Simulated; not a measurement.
The numbers below are computed, except where a source is named.
Xe+, configuration [Kr] 4d9.75 5s2 5p5 6p0.25 (fractional occupations, a model configuration).

Code: a radial shooting solver on a logarithmic mesh with Libxc functionals. Model: scalar-relativistic Kohn-Sham, r2SCAN, spin-unpolarised, spherical densities, finite nucleus; meta-GGA in the generalised Kohn-Sham scheme; Fermi nuclear charge, rms radius 4.7859 fm.

Energy parts (eV):
total: -202641.046
kinetic: 213098.564
electron-nucleus: -489730.402
Hartree: 79069.532
exchange-correlation: -5078.740

Orbitals (lengths in bohr, moments of r in powers of bohr; <r^-3> diverges for s and p1/2):
orbital	occ.	eigenvalue (eV)	<r>	<1/r>	<r^-3>	<r^4>
1s	2	-34445.51	0.02666	58.10	-	2.439e-06
2s	2	-5390.503	0.1146	13.35	-	0.0004124
2p	6	-4835.197	0.1003	12.73	6170	0.0002993
3s	2	-1120.793	0.3057	4.808	-	0.01736
3p	6	-940.2995	0.3039	4.561	1196	0.01825
3d	10	-673.0607	0.2808	4.311	163.9	0.01584
4s	2	-215.9426	0.7165	1.947	-	0.4913
4p	6	-158.3820	0.7637	1.790	236.9	0.6660
4d	9.75	-74.0977	0.8719	1.519	25.45	1.328
5s	2	-31.7341	1.815	0.7192	-	20.59
5p	5	-18.9903	2.139	0.6025	27.79	41.91
6p	0.25	-3.7956	6.774	0.1786	1.954	3731

The highest occupied level is 6p at -3.796 eV. Summed over all electrons, <r^2> = 61.80 bohr^2, which gives a Langevin (diamagnetic) susceptibility term of -48.9 x 10^-6 cm^3/mol. The density falls to 0.001 e/bohr^3 at r = 4.08 bohr. The electron density at the nucleus is 2.805e+05 e/bohr^3 (large components only).

The run behind this took 0.15 s on one thread of Arm Neoverse N1. The host was shared with other jobs, which can slow a run.
